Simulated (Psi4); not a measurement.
C$_{3}$H$_{6}$Cl, charge +1, singlet, at a GFN2-xTB geometry (a state made from the parent by changing its charge). Base run: Psi4 1.11 with CAM-B3LYP/STO-3G.

Geometry (Å):
```xyz
10

C     -1.0718     0.2259    -1.2299
C      0.0545     0.0870    -0.3240
C      1.4125     0.3147    -0.7857
Cl    -0.2116    -0.3351     1.2494
H     -1.3801     1.2808    -1.2372
H     -0.7959    -0.0010    -2.2603
H     -1.9471    -0.3418    -0.9187
H      1.8092    -0.6346    -1.1722
H      2.0913     0.6170     0.0105
H      1.4479     1.0102    -1.6244
```
Charge +1, spin multiplicity 1.
All else is at Psi4's defaults (density fitting; Cartesian or spherical functions as each basis is defined).

Variants of this job, named by their change:

```tsv
change	basis functions	E (Eh)	core-seconds (rough)
base	30	-571.31584	6
basis = 6-31G	52	-577.67485	7
basis = 3-21G	52	-574.87350	6
basis = 6-31G*	76	-577.73558	8
basis = pcseg-1	90	-577.71211	10
basis = cc-pVDZ	90	-577.75917	10
basis = def2-SVP	90	-577.52026	10
basis = cc-pV(D+d)Z	95	-577.76225	10
basis = def2-SVPD	135	-577.53228	20
basis = 6-311+G(2d,p)	152	-577.80269	20
basis = pcseg-2	208	-577.82529	20
basis = def2-TZVPP	219	-577.81647	20
basis = aug-cc-pVTZ	326	-577.82028	70
```

Totals compare only among sets that treat the same electrons; sets with core potentials leave the core out.
